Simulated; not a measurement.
Trial structure: [GaH3]+, start shape: T-shaped.

```xyz
4

Ga    -0.3813     0.0000     0.0000
H     -0.3813     0.0000     1.5252
H     -0.3813     0.0000    -1.5252
H      1.1439     0.0000     0.0000
```
Charge +1, spin multiplicity 2.

Level of theory: frozen-core CCSD(T)/def2-TZVP, unrestricted.

After 8 energy evaluations the energy has fallen by 57.5 kJ/mol and the shape is still T-shaped, but only two Ga–H bonds keep their normal length: the hydrogen on the stem has moved out beyond 1.2 times the sum of covalent radii, leaving a nearly linear [GaH2]+ with a loosely bound H atom. The end point (C2v): minimum.

Final geometry:
```xyz
4

Ga    -0.4724     0.0000     0.0000
H     -0.5849     0.0000     1.5269
H     -0.5849     0.0000    -1.5269
H      1.6421     0.0000     0.0000
```

At the end point <S²> of the reference = 0.75. Bonds are judged by distance (1.2 times the sum of covalent radii, 1.32 for bridging hydrogen, 1.5 where pieces are held stiffly; atoms across a flat four-ring of two O, N, S or halogen bridges, and doubly bridged s-block atoms, are not joined).
